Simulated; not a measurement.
Isomers of C$_{2}$H$_{6}$GeSe, relaxed with PBE0-D4/def2-TZVP; electronic energies, one conformer each and not always the lowest. Functionals use def2-TZVPP; CBS adds triple-zeta CCSD(T) − MP2 to the MP2 limit of def2-TZVPP and def2-QZVPP.

Outer-core shells of Ge, Se are correlated without core-valence functions. Scalar relativity is left out up to krypton. Spin–orbit coupling is left out.

Q: Order them by energy at frozen-core CCSD(T)/CBS, lowest first. (An estimate is asked.)
A. `C[C]([GeH3])=[Se]`
B. `[CH3][GeH2][CH]=[Se]`
C. `[SeH][CH]1[CH2][GeH2]1`
D. `C=C[Se][GeH3]`
E. `C=[C]([GeH3])[SeH]`

A: D (0.0 kcal/mol), B (9.4 kcal/mol), A (13.2 kcal/mol), E (14.7 kcal/mol), C (24.9 kcal/mol).

Q: How do HF/CBS(def2), MP2/CBS(def2), B3LYP-D4, B3LYP place them (kcal/mol, against `C=C[Se][GeH3]`)? (An estimate is asked.)

A: The calculation gave: 
| isomer | HF/CBS(def2) | MP2/CBS(def2) | B3LYP-D4 | B3LYP |
| --- | --- | --- | --- | --- |
| `[SeH][CH]1[CH2][GeH2]1` | 36.2 | 22.3 | 30.0 | 30.4 |
| `C[C]([GeH3])=[Se]` | 19.6 | 12.5 | 15.6 | 16.0 |
| `C=[C]([GeH3])[SeH]` | 17.8 | 14.8 | 16.0 | 16.7 |
| `[CH3][GeH2][CH]=[Se]` | 16.2 | 9.0 | 13.0 | 12.9 |

B3LYP here is the variant with VWN-RPA as its local correlation; programs differ in this.

Wall times of runs on species here (10 atoms): PBE0-D4/def2-TZVPP single point (5 runs), 3.9 to 6.5 s each on 2 to 4 threads; CCSD(T)/def2-TZVPP single point (5 runs), 7.5 s to 4.6 min each on 2 to 4 threads, plus one NVIDIA H100 GPU for one of the runs. They ran on AMD EPYC 7R13 or Arm Neoverse V1 (where recorded). Some hosts and some GPUs were shared, and the program was a development build.
